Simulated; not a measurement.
Values are calculated unless marked as measured or tabulated.
The thallium ion Tl2+, configuration [Xe] 4f14 5d10 6s1. Code: a radial shooting solver on a logarithmic mesh with Libxc functionals. Model: Dirac Kohn-Sham, PBE, spin-unpolarised, spherical densities, point nucleus.

Unscreened Slater integrals over Kohn-Sham orbitals (hartree). Large and small components are both included. Empty in this configuration: 6p1/2.

F0(6s1/2,6s1/2): 0.39599
F0(6s1/2,5d5/2): 0.46527
G2(6s1/2,5d5/2): 0.10946
F0(6s1/2,5d3/2): 0.46860
G2(6s1/2,5d3/2): 0.10022
F0(6s1/2,5p3/2): 0.48745
G1(6s1/2,5p3/2): 0.041077
F0(6s1/2,6p1/2): 0.35859
G1(6s1/2,6p1/2): 0.23794
F0(5d5/2,5d5/2): 0.65399
F2(5d5/2,5d5/2): 0.33941
F4(5d5/2,5d5/2): 0.22527
F0(5d5/2,5d3/2): 0.66554
F2(5d5/2,5d3/2): 0.34530
G2(5d5/2,5d3/2): 0.34475
G4(5d5/2,5d3/2): 0.22901
F0(5d5/2,5p3/2): 0.73767
F2(5d5/2,5p3/2): 0.36963
G1(5d5/2,5p3/2): 0.45107
G3(5d5/2,5p3/2): 0.27960
F0(5d5/2,6p1/2): 0.40264
G3(5d5/2,6p1/2): 0.057523
F0(5d3/2,5d3/2): 0.67780
F2(5d3/2,5d3/2): 0.35222
F0(5d3/2,5p3/2): 0.75494
F2(5d3/2,5p3/2): 0.38368
G1(5d3/2,5p3/2): 0.47573
G3(5d3/2,5p3/2): 0.29504
F0(5d3/2,6p1/2): 0.40472
G1(5d3/2,6p1/2): 0.066085
F0(5p3/2,5p3/2): 0.86833
F2(5p3/2,5p3/2): 0.46774
F0(5p3/2,6p1/2): 0.41651
G2(5p3/2,6p1/2): 0.023605
F0(6p1/2,6p1/2): 0.33162

The calculation behind this took 0.28 s on one thread (processor not recorded).
